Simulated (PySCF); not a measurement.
ZnBr2(NMe3)2: computed shieldings and shifts

ZnBr2(NMe3)2, C6H18Br2N2Zn.

Geometry:
```tsv
atom	x (Å)	y (Å)	z (Å)
Zn1	0.808	0.026	0.818
Br2	-0.011	0.056	3.035
Br3	3.030	0.012	0.021
N4	0.006	1.818	-0.029
C5	-1.426	1.938	0.239
C6	0.743	2.865	0.689
C7	0.289	1.894	-1.460
H8	-1.806	2.930	-0.066
H9	-1.608	1.786	1.313
H10	-1.976	1.169	-0.321
H11	0.550	2.771	1.766
H12	1.820	2.736	0.512
H13	0.431	3.869	0.344
H14	1.359	1.706	-1.629
H15	-0.289	1.129	-1.997
H16	0.017	2.885	-1.868
N17	-0.005	-1.794	0.042
C18	0.296	-1.947	-1.380
C19	0.708	-2.813	0.822
C20	-1.441	-1.881	0.296
H21	0.016	-2.954	-1.740
H22	1.371	-1.781	-1.543
H23	-0.264	-1.202	-1.963
H24	1.789	-2.706	0.653
H25	0.503	-2.660	1.890
H26	0.387	-3.829	0.525
H27	-1.635	-1.675	1.358
H28	-1.974	-1.133	-0.309
H29	-1.833	-2.882	0.033
```

GIAO calculations in PySCF on the PBE0-D3(BJ)/def2-SVP structure: isolated species, non-relativistic, equivalent atoms averaged; basis pcSseg-1 (pcSseg-2 on Zn).

**Question.** Give the isotropic shieldings (ppm) with B3LYP, PBE, PBE0.

**Answer.** 
```json
{"atoms": "Br2/Br3", "environment": "bromine bonded to Zn", "B3LYP": "2944", "PBE": "2904", "PBE0": "2969"}
{"atoms": "Zn1", "environment": "Zn bonded to 2 Br, 2 N", "B3LYP": "1493", "PBE": "1415", "PBE0": "1510"}
{"atoms": "N4/N17", "environment": "nitrogen bonded to 3 C, Zn", "B3LYP": "213.3", "PBE": "208.8", "PBE0": "222.0"}
{"atoms": "C5/C6/C7/C18/C19/C20", "environment": "carbon bonded to N, 3 H", "B3LYP": "130.4", "PBE": "130.4", "PBE0": "136.3"}
{"atoms": "H8/H9/H10/H11/H12/H13/H14/H15/H16/H21/H22/H23/H24/H25/H26/H27/H28/H29", "environment": "hydrogen on a carbon bonded to N", "B3LYP": "28.85", "PBE": "28.63", "PBE0": "28.74"}
{"atoms": "HOMO–LUMO gap (eV)", "environment": "–", "B3LYP": "6.74", "PBE": "5.19", "PBE0": "7.31"}
```

**Question.** And the chemical shifts, against references computed in the same way?

**Answer.** 
```
                                                                atoms  nucleus, reference  B3LYP   PBE  PBE0
                                                              Br2/Br3      $^{79}$Br, HBr   -399  -352  -384
                                                               N4/N17       $^{15}$N, NH3   50.2  56.2  43.7
                                                 C5/C6/C7/C18/C19/C20       $^{13}$C, TMS   48.8  49.6  48.1
H8/H9/H10/H11/H12/H13/H14/H15/H16/H21/H22/H23/H24/H25/H26/H27/H28/H29        $^{1}$H, TMS   2.53  2.57  2.52
```

**Question.** Which part of the shielding of Br2/Br3 depends on the functional?

**Answer.** Diamagnetic: B3LYP 3129, PBE 3129, PBE0 3129 ppm; paramagnetic: B3LYP -185, PBE -225, PBE0 -160 ppm. The diamagnetic part, set mainly by inner electrons, hardly moves; the paramagnetic part goes with low-lying magnetically allowed excitations and carries the spread.

Relativistic effects, spin–orbit coupling among them, are left out; they matter for Br and for the light atoms bonded to it. The averaged H atoms aren't alike in the static structure (σ from 28 to 30 ppm); the average presumes fast exchange among these sites. Experimental scales use liquid or dissolved standards, which lie at an offset from isolated NH3 (liquid NH3: subtract about 20 ppm).

Wall time of the runs with 29 atoms in the input: B3LYP/pcSseg-1 Zn:pcSseg-2 NMR shielding, 2.7 min; PBE/pcSseg-1 Zn:pcSseg-2 NMR shielding, 3.3 min; PBE0/pcSseg-1 Zn:pcSseg-2 NMR shielding, 3.4 min. They ran on 2 threads of Intel Xeon Platinum 8259CL. Each time covers all that its run computed. The hosts were shared, so the times are rough.
